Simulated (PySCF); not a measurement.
From computed data to an observable: chemical shift, span and skew from a shielding tensor

B(H)2(F)(SH2) (BFH4S), SMILES BF.S (of its parts, which are bonded in the computed structure), neutral, multiplicity 1. Atoms are numbered in the order given.

```xyz
7

B     -0.6916     1.1146     0.0000
H     -1.2651     1.0309     1.0456
H     -1.2651     1.0309    -1.0456
F      0.5175     1.7095     0.0000
S     -0.0282    -1.2926     0.0000
H      0.8906    -1.1690     0.9726
H      0.8906    -1.1690    -0.9726
```

Geometry optimised at B3LYP-D3(BJ)/def2-TZVP.

GIAO shieldings from B3LYP/pcSseg-2 (PySCF), non-relativistic, no solvent. The symmetric part of the tensor of F4 has the principal values 136.8, 177.8, 517.8 ppm. The same nucleus in CFCl3 has σ = 159.6 ppm at this level (PySCF, at its B3LYP-D3(BJ)/def2-TZVP geometry).

Problem. Work out the isotropic shielding, the ¹⁹F shift against CFCl3, the span and the skew.

Solution. 
σ(iso) = (σ11 + σ22 + σ33)/3 = 277.5 ppm. δ = σ(ref) − σ(iso) = 159.6 − (277.5) = -117.9 ppm.
Span Ω = σ33 − σ11 = 381.0 ppm. Skew κ = 3(σ(iso) − σ22)/Ω = 0.78. Tumbling in solution averages the tensor to δ; in a static solid the shielding alone would spread this spin-1/2 line over Ω.
